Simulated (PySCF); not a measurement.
Be (SMILES [Be+]), charge +1, doublet.

Input for PySCF:
```python
from pyscf import gto, scf, dft

mol = gto.Mole()
mol.atom = '''
    Be    0.000000    0.000000    0.000000
'''
mol.basis = '6-31g**'
mol.charge = 1
mol.spin = 1
mol.verbose = 4
mol.build()

mf = dft.UKS(mol)
mf.xc = 'tpss'
mf.kernel()
mf.analyze()
```

### Question
Predict the HOMO energy from TPSS/6-31G** in PySCF.

### Answer
-14.53 eV

### Question
What is the computed <S^2> (TPSS/6-31G**)?

### Answer
0.750

### Question
Predict the total energy from TPSS/6-31G**.

### Answer
-14.3361 Eh

### Question
Give the number of basis functions at the level TPSS/6-31G**.

### Answer
14

These values belong to the state on which the SCF converged, which isn't shown to be the lowest.
